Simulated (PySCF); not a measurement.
# Finite-field polarisability of Te²⁺ (tellurium, charge +2)

[Kr] 4d10 5s2 5p2, high-spin 3P determinant. Calculation: PySCF 2.14, in aug-cc-pVTZ-DK3 (8s7p5d2f, 68 functions); scalar relativity by spin-free X2C-1e. Frozen: [Kr] 4d10. Energy changes in a uniform field (μhartree):

```
axis  F (au)        HF       MP2      CCSD   CCSD(T)
   x  0.0036  -100.530   -99.085   -98.980   -98.946
   x  0.0072  -402.148  -396.373  -395.948  -395.813
   y  0.0036  -100.298   -99.238   -99.207   -99.192
   y  0.0072  -401.271  -397.034  -396.905  -396.844
```

By symmetry the remaining axis equals y.

Question: Derive α along x at CCSD(T) from the two fields.

Answer: With ΔE = −αF²/2 − γF⁴/24, α = −(16 ΔE(F) − ΔE(2F))/(6F²) = 15.27 bohr³.

Question: And the mean polarisability at each level?

Answer: The components xx, yy, zz at CCSD(T) are 15.27, 15.31, 15.31, the third axis being equal by symmetry to one of the two computed. Means: HF 15.49, MP2 15.31, CCSD 15.30, CCSD(T) 15.29 bohr³.
